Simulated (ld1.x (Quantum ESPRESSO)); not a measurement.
## Plane-wave convergence, TM potential for rhodium (Rh)

* Element: rhodium
* Generator: ld1.x (Quantum ESPRESSO) 7.5
* Type: norm-conserving Troullier–Martins (Kleinman–Bylander form)
* Functional: PW91
* Relativity: scalar-relativistic
* Frozen core: [Ar] 3d10
* Valence charge: 17
* Reference configuration: 4s2 4p6 4d6 5s0 5p0 (charge +3)
* Partial waves: 4s (bound): rc 1.30 bohr; 4p (bound): rc 1.40 bohr; 4d (bound): rc 1.20 bohr
* Local potential: all-electron potential smoothed inside 0.95 bohr (lloc = -2)
* Core correction: a·sin(br)/r model core inside 1.25 bohr

The pseudo-atom Hamiltonian at the reference potential is diagonalised in spherical Bessel functions j_l(qr) that vanish at 20 bohr, with q² up to the cutoff. All-electron valence levels (Ry): 4s -8.7189, 5s -2.1914, 4p -6.3325, 5p -1.6761, 4d -2.9097.

Problem. How do the lowest levels (Ry) of each channel move with the cutoff, and are there ghosts?

Solution.

```
cutoff (Ry)     s #1     s #2     p #1     p #2     p #3     d #1     f #1  Σ f·Δε (mRy)
          8  -8.3432  -2.1440  -4.8619  -1.3896  -0.6528  -1.7998  -0.6833       16234.8
         21  -8.4929  -2.2893  -6.2717  -1.6672  -0.7440  -2.5786  -0.7043        2803.7
         40  -8.6917  -2.2898  -6.3200  -1.6907  -0.7537  -2.8752  -0.7111         337.1
         70  -8.7071  -2.3104  -6.3320  -1.6908  -0.7538  -2.9092  -0.7128          30.1
        110  -8.7182  -2.3194  -6.3324  -1.6909  -0.7539  -2.9097  -0.7128           2.4
        200  -8.7189  -2.3201  -6.3325  -1.6909  -0.7539  -2.9097  -0.7129           0.1
        400  -8.7189  -2.3202  -6.3325  -1.6909  -0.7539  -2.9097  -0.7129           0.0
```

Result: no extra level below or beside the all-electron valence levels (s, p, d, f tested); 10 mRy is reached at 90 Ry and 1 mRy at 160 Ry.

Its largest configuration-test error is +1011 meV.

Time and hardware: the calculation behind this took 3.4 s of wall time on one thread (processor not recorded).
